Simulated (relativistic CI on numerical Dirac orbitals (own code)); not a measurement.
# Inner-shell lines of Si2+

These numbers are calculated, not measured: Dirac-Coulomb-Breit CI, KLI orbitals optimised for each configuration, QED by a radiative potential, valence Slater integrals scaled by 0.9 (own radial code, finite nucleus).

Configurations in the expansion (outside the closed core 1s2 2p6): 2s²3s², 2s3s²3p, 2s3s²4p, 2s²3s3p, 2s3s3p², 2s3s3p4p. Levels of other configurations are missing.

The table holds the strongest lines. The upper levels have an inner-shell vacancy. Auger decay, open to those above the ionisation limit, is not computed, and radiative decays to configurations outside the model are missing too. Absolute energies can be off by a few tenths of a per cent, so close lines can change order. LS names give the leading component, which can be well under half, for lower levels too. Brackets number the levels in order of energy.

| λ (Å) | Upper | Lower | A (s⁻¹) | gA (s⁻¹) |
| --- | --- | --- | --- | --- |
| 79.1569 | 2s3s3p² ¹D2 [19] | 2s²3s3p ¹P°1 [5] | 1.89e+10 | 9.46e+10 |
| 78.9184 | 2s3s3p² ³P1 [14] | 2s²3s3p ³P°2 [4] | 4.09e+10 | 1.23e+11 |
| 78.9106 | 2s3s3p² ³P0 [13] | 2s²3s3p ³P°1 [3] | 9.87e+10 | 9.87e+10 |
| 78.9025 | 2s3s3p² ³P1 [14] | 2s²3s3p ³P°1 [3] | 2.46e+10 | 7.37e+10 |
| 78.9023 | 2s3s3p² ³P2 [15] | 2s²3s3p ³P°2 [4] | 7.35e+10 | 3.68e+11 |
| 78.8948 | 2s3s3p² ³P1 [14] | 2s²3s3p ³P°0 [2] | 3.32e+10 | 9.95e+10 |
| 78.8864 | 2s3s3p² ³P2 [15] | 2s²3s3p ³P°1 [3] | 2.49e+10 | 1.25e+11 |
| 78.8855 | 2s3s²3p ¹P°1 [9] | 2s²3s² ¹S0 [1] | 1.01e+11 | 3.04e+11 |
| 78.1802 | 2s3s3p² ¹S0 [21] | 2s²3s3p ¹P°1 [5] | 2.55e+10 | 2.55e+10 |
| 78.0364 | 2s3s3p² ³P1 [23] | 2s²3s3p ¹P°1 [5] | 3.11e+10 | 9.33e+10 |
| 78.015 | 2s3s3p² ¹P1 [25] | 2s²3s3p ¹P°1 [5] | 1.26e+11 | 3.77e+11 |
| 77.8271 | 2s3s3p² ³D2 [17] | 2s²3s3p ³P°2 [4] | 1.23e+10 | 6.15e+10 |
| 77.8265 | 2s3s3p² ³D3 [18] | 2s²3s3p ³P°2 [4] | 4.87e+10 | 3.41e+11 |
| 77.8122 | 2s3s3p² ³D1 [16] | 2s²3s3p ³P°1 [3] | 2.01e+10 | 6.04e+10 |
| 77.8117 | 2s3s3p² ³D2 [17] | 2s²3s3p ³P°1 [3] | 3.60e+10 | 1.80e+11 |
| 77.8046 | 2s3s3p² ³D1 [16] | 2s²3s3p ³P°0 [2] | 2.65e+10 | 7.96e+10 |
| 76.8841 | 2s3s3p² ³S1 [20] | 2s²3s3p ³P°2 [4] | 2.70e+10 | 8.11e+10 |
| 76.869 | 2s3s3p² ³S1 [20] | 2s²3s3p ³P°1 [3] | 1.64e+10 | 4.91e+10 |
| 75.8318 | 2s3s3p² ³P1 [23] | 2s²3s3p ³P°2 [4] | 6.58e+09 | 1.97e+10 |
| 75.8178 | 2s3s3p² ³P0 [22] | 2s²3s3p ³P°1 [3] | 1.85e+10 | 1.85e+10 |
| 75.8153 | 2s3s3p² ³P2 [24] | 2s²3s3p ³P°2 [4] | 1.42e+10 | 7.09e+10 |
| 75.8007 | 2s3s3p² ³P2 [24] | 2s²3s3p ³P°1 [3] | 4.64e+09 | 2.32e+10 |
| 71.5107 | 2s3s3p4p ³P2 [36] | 2s²3s3p ³P°2 [4] | 4.64e+09 | 2.32e+10 |
| 71.4983 | 2s3s3p4p ³P2 [38] | 2s²3s3p ³P°2 [4] | 4.09e+09 | 2.04e+10 |
| 71.428 | 2s3s²4p ¹P°1 [29] | 2s²3s² ¹S0 [1] | 1.81e+10 | 5.44e+10 |
| 71.3019 | 2s3s3p4p ³D2 [43] | 2s²3s3p ³P°2 [4] | 4.07e+09 | 2.04e+10 |
| 71.297 | 2s3s3p4p ³D1 [42] | 2s²3s3p ³P°1 [3] | 6.37e+09 | 1.91e+10 |
| 71.2907 | 2s3s3p4p ³D1 [42] | 2s²3s3p ³P°0 [2] | 7.90e+09 | 2.37e+10 |
| 71.2899 | 2s3s3p4p ³D3 [44] | 2s²3s3p ³P°2 [4] | 1.47e+10 | 1.03e+11 |
| 71.289 | 2s3s3p4p ³D2 [43] | 2s²3s3p ³P°1 [3] | 1.06e+10 | 5.32e+10 |
| 71.0602 | 2s3s3p4p ³S1 [45] | 2s²3s3p ³P°2 [4] | 1.03e+10 | 3.10e+10 |
| 70.9295 | 2s3s3p4p ¹P1 [59] | 2s²3s3p ¹P°1 [5] | 2.05e+10 | 6.15e+10 |
| 70.8565 | 2s3s3p4p ¹D2 [63] | 2s²3s3p ¹P°1 [5] | 1.26e+10 | 6.29e+10 |
| 70.7854 | 2s3s3p4p ³D3 [48] | 2s²3s3p ³P°2 [4] | 2.76e+09 | 1.93e+10 |
| 70.7268 | 2s3s3p4p ³P2 [52] | 2s²3s3p ³P°2 [4] | 4.06e+09 | 2.03e+10 |

Run time: the calculation behind this took 0.33 s of wall time on one thread (processor not recorded).
